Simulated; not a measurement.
Results of a calculation; reference values are marked as such.
Species: Ar3+. Configuration: [Ne] 3s2 3p3 (the NIST ground configuration).

Level of theory: Dirac Kohn-Sham, PBEsol, spin-unpolarised, spherical densities, finite nucleus; open shells are shared between the two j in proportion to 2j + 1; Fermi nuclear charge, rms radius 3.4274 fm (a radial shooting solver on a logarithmic mesh with Libxc functionals).

Energy parts (hartree):
part                       energy
total                  -525.28314
kinetic                 528.47567
electron-nucleus      -1229.62670
Hartree                 204.53059
exchange-correlation    -28.66270

Orbitals (lengths in bohr, moments of r in powers of bohr; r(90%) holds 90 % of the orbital's charge):
| orbital | occ. | eigenvalue (hartree) | <r^4> | <1/r> | r(90%) | small-component weight |
|---|---|---|---|---|---|---|
| 1s1/2 | 2 | -116.3112 | 0.0002531 | 17.68 | 0.153 | 4.11e-03 |
| 2s1/2 | 2 | -12.65877 | 0.07384 | 3.561 | 0.646 | 6.62e-04 |
| 2p1/2 | 2 | -10.26652 | 0.06402 | 3.480 | 0.620 | 6.42e-04 |
| 2p3/2 | 4 | -10.18412 | 0.06543 | 3.450 | 0.624 | 6.37e-04 |
| 3s1/2 | 2 | -2.40589 | 5.723 | 1.078 | 1.92 | 1.31e-04 |
| 3p1/2 | 1 | -1.83889 | 8.344 | 0.9765 | 2.11 | 1.13e-04 |
| 3p3/2 | 2 | -1.82972 | 8.471 | 0.9714 | 2.12 | 1.12e-04 |
| 3d3/2 | 0 | -1.01946 | 21.29 | 0.7439 | 2.68 | 6.79e-05 |
| 3d5/2 | 0 | -1.01883 | 21.35 | 0.7432 | 2.68 | 6.78e-05 |
| 4s1/2 | 0 | -0.78947 | 171.0 | 0.4360 | 4.46 | 3.69e-05 |

The highest occupied level is 3p3/2 at -49.789 eV. For comparison, the ionisation energy in NIST's Atomic Spectra Database is 59.6 eV (semi-empirical). In exact Kohn-Sham theory the highest level is minus the ionisation energy, but local and semilocal functionals leave it too shallow, through self-interaction and a potential that decays too fast; potentials with the right tail come closer.

Beside tabulated values, note that spin-unpolarised runs miss the spin-polarisation part of the exchange energy of open shells.

The calculation behind this took 0.09 s of wall time on one thread of Arm Neoverse N1. The host was shared with other jobs.
